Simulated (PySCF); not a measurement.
# Steps of a relaxation of [Ra(OH)3]−

[Ra(OH)3]− (singlet). PySCF 2.14.0, RKS PBE0, Ra CRENBL with ECP78, O def2-SVP, H def2-SVP; non-relativistic Hamiltonian with scalar-relativistic core potentials where named; density fitting; no spin-orbit coupling. Origin of the start: template. Columns: position (Å) and force (eV/Å). Energies are counted from the last step; some of the 17 steps are shown. Forces carry noise of the integration grid, about 0.01 to 0.03 eV/Å.

Run from Python with OMP_NUM_THREADS=2. Where DIIS fails, smearing, a level shift and second-order steps follow.
It took 54 s on 2 threads of Arm Neoverse V1, with other jobs on the host, from the converged density of the start.

```xyz
7
step 0  E = 0.091 eV
Ra    0.0000    0.0000   -0.0038    -0.02    0.00   -0.29
O     2.4904    0.0000   -0.0038     0.16    0.00    0.32
H     3.3904    0.0000    0.3462    -0.21    0.00   -0.23
O    -1.2452    2.1567   -0.0038    -0.07    0.15    0.32
H    -1.6952    2.9362    0.3462     0.11   -0.18   -0.23
O    -1.2452   -2.1567   -0.0038    -0.07   -0.15    0.32
H    -1.6952   -2.9362    0.3462     0.11    0.18   -0.23
```

```xyz
7
step 5  E = 0.004 eV
Ra    0.0000    0.0000   -0.3077     0.02    0.00   -0.05
O     2.4359    0.0000    0.0609     0.09    0.00    0.04
H     3.3405    0.0000    0.3828    -0.01    0.00   -0.03
O    -1.2180    2.1096    0.0609    -0.06    0.08    0.05
H    -1.6703    2.8930    0.3828     0.01   -0.01   -0.03
O    -1.2179   -2.1096    0.0609    -0.06   -0.08    0.05
H    -1.6702   -2.8930    0.3828     0.01    0.01   -0.03
```

```xyz
7
step 11  E = -0.001 eV
Ra    0.0000    0.0000   -0.1854     0.01    0.00    0.01
O     2.4587    0.0000    0.0964     0.01    0.00    0.00
H     3.3956    0.0000    0.3065    -0.04    0.00   -0.01
O    -1.2294    2.1293    0.0964    -0.01    0.01    0.01
H    -1.6979    2.9407    0.3065     0.02   -0.03   -0.01
O    -1.2293   -2.1293    0.0964    -0.01   -0.01    0.01
H    -1.6978   -2.9407    0.3065     0.02    0.03   -0.01
```

Where does the relaxation end?

It converges at step 16 in C3v:
```xyz
7
step 16  E = 0
Ra    0.0000    0.0000   -0.1485
O     2.4603    0.0000    0.1046
H     3.4025    0.0000    0.2860
O    -1.2302    2.1307    0.1046
H    -1.7013    2.9467    0.2860
O    -1.2301   -2.1307    0.1046
H    -1.7012   -2.9467    0.2860
```

How did the contacts change?


| contact | start (Å) | end (Å) |
| --- | --- | --- |
| Ra1–O2 (OH) | 2.490 | 2.473 |
| Ra1–O4 (OH) | 2.490 | 2.473 |
| Ra1–O6 (OH) | 2.490 | 2.473 |
